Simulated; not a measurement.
A nudged elastic band was laid between two geometries of B$_{2}$ClFH$_{5}$NSn (11 atoms, charge 0, multiplicity 1).

All numbers below come from RKS B3LYP-D4/def2-SVP.

* movable images: 7
* climbing image: yes
* spring: 5.0 eV/Å²
* optimiser: quadratic models (default)
* start path: through a guess of the saddle point
* force threshold: 0.05 eV/Å
* iteration limit: 38
* end points: relaxed

Initial state:

```xyz
11
Properties=species:S:1:pos:R:3
F -1.465 -0.583 1.123
B -1.081 0.654 1.387
Cl -1.932 1.546 2.653
N -0.007 1.258 0.669
B 0.788 0.716 -0.375
Sn 0.521 -1.385 -1.205
H 0.208 2.212 0.955
H 1.647 1.433 -0.830
H 1.666 -1.674 -2.464
H 0.764 -2.601 -0.009
H -1.044 -1.632 -1.883
```

Final state:

```xyz
11
Properties=species:S:1:pos:R:3
F -0.754 -0.778 1.608
B -0.662 0.540 1.673
Cl -1.214 1.347 3.143
N -0.130 1.292 0.584
B 0.364 0.832 -0.664
Sn 0.432 -1.360 -1.267
H -0.108 2.299 0.738
H 0.766 1.674 -1.431
H 1.405 -2.306 -0.207
H -1.134 -2.077 -1.308
H 1.102 -1.520 -2.850
```

(1) What changes between the two ends?

(2) What energy profile does the band end with?

(3) What is the geometry of the highest image?

(4) What are the harmonic wavenumbers there?

Answers

(1) No bond is made or broken. The dihedral N4–B5–Sn6–H10 goes from -61 to 61°. The two ends are copies of one structure, up to a mirror image or an exchange of like atoms.

(2) The run converged. The highest image is number 4 of 0 to 8, 0.047 eV above the ends, which have the same energy within 2 meV. A vibrational analysis at the climbing image gives one clearly imaginary mode, 74i cm⁻¹: a first-order saddle point.

| image | path coordinate (Å) | energy (eV) | dihedral N4–B5–Sn6–H10 (°) |
| --- | --- | --- | --- |
| 0 | 0.00 | 0.000 | -61 |
| 1 | 0.64 | 0.009 | -45 |
| 2 | 1.28 | 0.027 | -29 |
| 3 | 1.92 | 0.042 | -14 |
| 4 | 2.56 | 0.047 | 2 |
| 5 | 3.16 | 0.040 | 17 |
| 6 | 3.76 | 0.025 | 31 |
| 7 | 4.36 | 0.008 | 46 |
| 8 | 4.96 | 0.000 | 61 |

(3) 
```xyz
11
Properties=species:S:1:pos:R:3
F -0.920 -0.698 1.715
B -0.801 0.616 1.686
Cl -1.442 1.546 3.045
N -0.167 1.284 0.595
B 0.396 0.758 -0.595
Sn 0.506 -1.416 -1.246
H -0.125 2.297 0.701
H 0.875 1.560 -1.363
H 2.167 -1.833 -1.466
H -0.199 -2.621 -0.246
H -0.225 -1.549 -2.805
```

(4) 74i, 43, 89, 190, 196, 333, 374, 394, 454, 544, 597, 680, 692, 727, 739, 741, 901, 1038, 1107, 1277, 1416, 1459, 1872, 1872, 1908, 2588, 3555 cm⁻¹.

Run time: 7.8 min on 2 threads of Arm Neoverse V2 (shared host), peak memory 0.34 GiB.
